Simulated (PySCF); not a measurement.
**Identify the compound**

An unknown has the formula C₅H₇F₂NOSi. Its calculated NMR data are:

1H NMR (600 MHz, computed): δ 5.91 (m, 1H), 4.69 (m, 1H), 4.61 (m, 1H), 4.47 (m, 1H), 4.06 (m, 1H), 1.55 (m, 1H), 0.89 (m, 1H).

13C{1H} NMR (computed): δ 109.2 (C), 107.4 (CH), 79.6 (CH), 61.7 (CH2), 20.7 (CH2).

PySCF calculation with GIAO KT2/pcSseg-1 shieldings and structure optimised with PBE0-D3(BJ)/def2-SVP; gas phase, single conformer, non-relativistic Hamiltonian.

References, each an isolated molecule treated in the same way: 1H (σ = 31.18 ppm), 13C (σ = 183.22 ppm) against TMS.

What is the structure?

Answers


The formula gives 3 degrees of unsaturation (1 ring in the answer). 5 carbon signals for 5 carbons: no two carbons are equivalent. Carbon types of the structure: 1 × C, 2 × CH, 2 × CH2, leaving 1 H on heteroatoms. δC 109.2: nitrile carbon; typical of a nitrile. δC 107.4: sp3 CH bonded to F and O; 2 electronegative neighbours deshield it. δC 79.6: sp3 CH bonded to F and Si; deshielded by the electronegative neighbour. δC 61.7: sp3 CH2 bonded to O; deshielded by the electronegative neighbour. δH 5.91: hydrogen on an sp3 CH bonded to F and O; its carbon carries F and O, an electronegative neighbour. δH 4.61, 4.06: hydrogen on an sp3 CH2 bonded to O; its carbon carries O, an electronegative neighbour. δH 4.47: hydrogen on an sp3 CH bonded to F and Si; its carbon carries F, which withdraws density.

The compound is `N#C[Si@@H]1C[C@H](F)OC[C@@H]1F`.

The data come from this structure; uniqueness wasn't tested.

Splittings by 19F in the carbon and heteronuclear signals aren't shown, as no couplings were computed. Shifts are as computed. Against solution values, carbons near 30 ppm lie about +2 ppm off and those near 130 ppm about -5 ppm. Of 1211 compounds with measured shifts, 218 miss one by over three times the rms of a fit or turn the order of signals round; such compounds aren't used in these exercises. No couplings were computed; multiplicities are counted from neighbouring protons, with m where these are inequivalent, close in shift, in a saturated or five-membered ring or joined by F or P, and br s for small geminal =CH2 splittings.

Timing: the KT2/pcSseg-1 NMR shielding run behind this (17 atoms in its input) took 89 s of wall time on one thread of Arm Neoverse N1, with a peak memory of 0.94 GiB. The host was shared with other jobs.
